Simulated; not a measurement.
The gradient vanishes at this geometry of CH5OSi (charge +1) (point group Cs).

```xyz
8

O      0.0893    -0.0138    -0.0241
C     -1.3090     0.0181     0.3405
Si     1.5869    -0.0151    -0.4109
H     -1.3781     0.2987     1.3967
H     -1.7062    -0.9911     0.1801
H     -1.8133     0.7412    -0.3089
H      1.9498     0.3023    -1.8115
H      2.5806    -0.3403     0.6381
```
Charge +1, spin multiplicity 1.

### Question
A frequency calculation with PBE/def2-TZVP, restricted as run follows. What does it show?

### Answer
First-order saddle, 154i cm⁻¹. Vibrational wavenumbers (cm⁻¹): 154i, 38, 174, 640, 660, 681, 932, 1134, 1134, 1271, 1425, 1432 (the lowest ones). The lowest imaginary mode moves mainly H6, H4, H7, H8, O1. Stepping along it and relaxing lowers the energy by 2.12 kcal/mol: the bonds are kept (that point against this one: sorted bond angles differing by up to 42°), and the point group is then Cs (minimum). Another start of this set ends 30.7 kcal/mol lower than the final point ([H]/[O+]=[SiH]/C; Cs).
